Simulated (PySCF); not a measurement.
Intended: F₄Ti, triplet, geometry from GFN2-xTB (such geometries of metal compounds can be far from the true shape) (the triplet is an excited state; the ground state of d⁰ TiF₄ is a closed-shell singlet), TPSS/def2-SVP (PySCF).

PySCF was given this input:
```python
from pyscf import gto, scf, dft

mol = gto.Mole()
mol.atom = '''
    Ti   -0.00000000   -0.00000000   -0.00000000
    F     1.25633748    0.24806843   -1.23212847
    F     1.13924286   -0.58019840    1.23432488
    F    -1.27182203   -0.37572621   -1.18294586
    F    -1.12375831    0.70785618    1.18074945
'''
mol.basis = 'def2-svp'
mol.spin = 2
mol.verbose = 4
mol.charge = 1
mol.build()

mf = dft.UKS(mol)
mf.xc = 'tpss'
mf.kernel()
```

The log (banner, timings and long lists left out):

```
Traceback (most recent call last):
  File "input.py", line 15, in <module>
    mol.build()
  File "site-packages/pyscf/gto/mole.py", line 2604, in build
  File "site-packages/pyscf/gto/mole.py", line 2392, in nelec
RuntimeError: Electron number 57 and spin 2 are not consistent
Note mol.spin = 2S = Nalpha - Nbeta, not 2S+1
```

Task: Find the mistake and give the fix.

Result: The charge was typed as 1. The program stops before any SCF cycle: `RuntimeError: Electron number 57 and spin 2 are not consistent`. Mend: charge=0.
```diff
 mol.spin = 2
-mol.charge = 1
 mol.build()
```
The mended run converges to -1248.57307 Eh.
